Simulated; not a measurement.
The numbers below are computed, except where a source is named.
Valence configurations of Ra II (all share [Rn]). Level of theory: scalar-relativistic Kohn-Sham, PBE, spin-unpolarised, spherical densities, point nucleus (a radial shooting solver on a logarithmic mesh with Libxc functionals). Energies are relative to 7s1; eigenvalues in eV.

7s1: E (eV) 0.000; e(7s) -7.707
6d0.5 7s0.5: E (eV) 0.804; e(6d) -5.815; e(7s) -7.453
7s0.5 7p0.5: E (eV) 1.528; e(7p) -5.015; e(7s) -8.078
6d1: E (eV) 1.634; e(6d) -5.531
5f0.5 7s0.5: E (eV) 2.711; e(5f) -2.180; e(7s) -7.654
7p1: E (eV) 3.059; e(7p) -5.363
5f1: E (eV) 5.445; e(5f) -2.310

NIST lists [Rn] 7s1 as the ground configuration; this level of theory agrees among the configurations tried. The energies are those of spherical spin-averaged densities, not of single terms.

Time and hardware: 7 timed runs behind this took 0.21 to 0.3 s of wall time each (median 0.26 s), on one thread (processor not recorded).
